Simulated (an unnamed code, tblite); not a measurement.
Removing and adding an electron: Ga(NMe3)2H3 (C₆H₂₁GaN₂). Charge 0, multiplicity 1. Geometry: PBE-D4/def2-SVP. The unnamed code, gas phase; energy differences of separate SCF runs; the oxidised species was run as a doublet alone; the reduced species was run as a doublet alone.

Cartesian coordinates in Å:
```
Ga -0.001 0.002 0.001
N 1.991 0.701 -1.045
C 2.076 0.006 -2.331
C 1.903 2.152 -1.224
C 3.102 0.335 -0.163
H 3.001 0.282 -2.895
H 1.191 0.260 -2.946
H 2.073 -1.088 -2.160
H 1.015 2.394 -1.839
H 1.781 2.637 -0.236
H 2.814 2.567 -1.722
H 2.969 0.827 0.820
H 3.099 -0.761 -0.003
H 4.090 0.637 -0.589
N -1.990 -0.701 1.046
C -2.571 -1.757 0.213
C -1.636 -1.201 2.376
C -2.874 0.463 1.128
H -3.529 -2.145 0.639
H -1.851 -2.594 0.126
H -2.763 -1.361 -0.803
H -0.915 -2.036 2.276
H -1.147 -0.393 2.954
H -2.531 -1.560 2.940
H -2.375 1.264 1.708
H -3.072 0.848 0.109
H -3.847 0.215 1.618
H 0.557 -1.503 0.054
H -0.843 0.502 -1.272
H 0.285 1.007 1.220
```

The xTB rows come from tblite. Correlated methods freeze 17 core orbitals; core or outer-core shells of Ga are correlated, in sets that lack core-valence functions.

| level | −HOMO (eV) | vertical IE (eV) | −LUMO (eV) | vertical EA (eV) | HOMO–LUMO gap (eV) | IE − EA (eV) | remarks |
| --- | --- | --- | --- | --- | --- | --- | --- |
| GFN1-xTB | 10.77 | 13.12 | 3.72 | 1.80 | 7.05 | 11.32 | – |
| GFN2-xTB | 10.05 | 12.42 | 1.31 | – | 8.74 | – | – |
| PBE-D4/def2-TZVP | 5.31 | 7.64 | -0.17 | – | 5.48 | – | – |
| PBE0-D4/def2-TZVP | 6.58 | 8.07 | -0.96 | -2.16 | 7.54 | 10.23 | HOMO above zero (-1 doublet) |
| PBE-QIDH/def2-TZVP | – | 8.63 | – | -2.41 | – | 11.04 | – |

Run but left out: PBE-D4/def2-TZVP (charge -1 doublet: an occupied level 0.17 eV above an empty one).   A HOMO above zero means that the electron is unbound at that level or that self-interaction error raises the level; the energy of removing that electron tells which. Raw xTB energy differences between charge states are shifted by several eV; the methods need an empirical correction for them. Sets without diffuse functions give affinities that are too small. A negative affinity means that the extra electron isn't bound; its size then hangs on the basis.

Cost: timed runs behind this (inputs of 30 atoms), wall time on Arm Neoverse V2. For example: PBE-D4/def2-TZVP single point in the unnamed code (2 runs), 12 to 19 s each on 4 threads; PBE0-D4/def2-TZVP single point in the unnamed code (3 runs), 18 to 49 s each on 4 threads. The times give a sense of scale, and aren't a controlled comparison. The hosts were shared with other jobs. The unnamed code was a development build.
